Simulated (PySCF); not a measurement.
C₄H₉OPS.
Atom-mapped SMILES: `[O:1]=[PH:2]1[CH2:3][CH2:4][S:5][CH2:6][CH2:7]1`

Geometry (GFN2-xTB, Å), atoms numbered from 1 in this order:
```
atom  x, y, z in Å
O1    -0.1701   -2.5977   -1.0545
P2    -0.0234   -1.1626   -0.8198
C3    -1.5091   -0.3475   -0.1317
C4    -1.2916    1.1281    0.1370
S5    -0.0415    1.3982    1.4320
C6     1.4258    0.7877    0.5451
C7     1.3538   -0.7054    0.2941
H8     0.2429   -0.4098   -1.9691
H9    -2.3268   -0.5049   -0.8426
H10   -1.7637   -0.8830    0.7890
H11   -2.2009    1.5993    0.5102
H12   -0.9610    1.6535   -0.7606
H13    1.5043    1.3443   -0.3903
H14    2.2734    1.0396    1.1825
H15    2.2793   -1.0743   -0.1607
H16    1.2010   -1.2566    1.2279
```

NICS = −σ at a ghost point: NICS(0) at the centroid of the ring atoms, NICS(1) 1 Å to either side along the normal of their mean plane, zz for the tensor component along that normal. Level: GIAO PBE0/pcSseg-1 (PySCF, non-relativistic, gas phase) on the GFN2-xTB geometry, one conformer.

Ring bond lengths (Å), with Mayer bond orders in brackets: P2–C3 1.829 (0.91), C3–C4 1.516 (0.98), C4–S5 1.820 (1.00), S5–C6 1.820 (1.00), C6–C7 1.516 (0.98), C7–P2 1.829 (0.91).

Q: What do the NICS probes read (ppm)?

A: 
```tsv
ring	type	NICS(0)	NICS(1), two faces	NICS(1)zz, two faces	rms pucker (Å)	centre to ring atoms, mean (Å)
P2–C3–C4–S5–C6–C7	6-membered ring with P and S; formal bonds all single	-3.8	-3.6 / -2.0	1.6 / 4.6	0.29	1.64
```

Q: What can be read from them?

A: 
- P2–C3–C4–S5–C6–C7: mean NICS(1)zz 3.1 ppm, deshielded. P2, C3, C4, C6, C7 have four or more neighbours, so the value isn't read as a sign of a π ring current.

Q: How shielded are the nuclei of the rings and their hydrogens (means over atoms taken as equivalent)?

A: 
| atoms | environment | σ isotropic (ppm) |
| --- | --- | --- |
| P2 | phosphoryl phosphorus | 322.8 |
| C3 (×2) | sp3 carbon bound to phosphorus | 150.1 |
| C4 (×2) | sp3 carbon bound to sulfur | 153.8 |
| S5 | sulfide sulfur | 480.9 |
| H8 | P–H hydrogen | 24.70 |
| H9 (×2) | methylene hydrogen | 29.35 |
| H10 (×2) | methylene hydrogen | 29.62 |
| H11 (×2) | methylene hydrogen | 28.97 |
| H12 (×2) | methylene hydrogen | 29.21 |

Cost: the PBE0/pcSseg-1 NMR shielding run behind this (16 atoms in its input) took 40 s of wall time on one thread (processor not recorded).
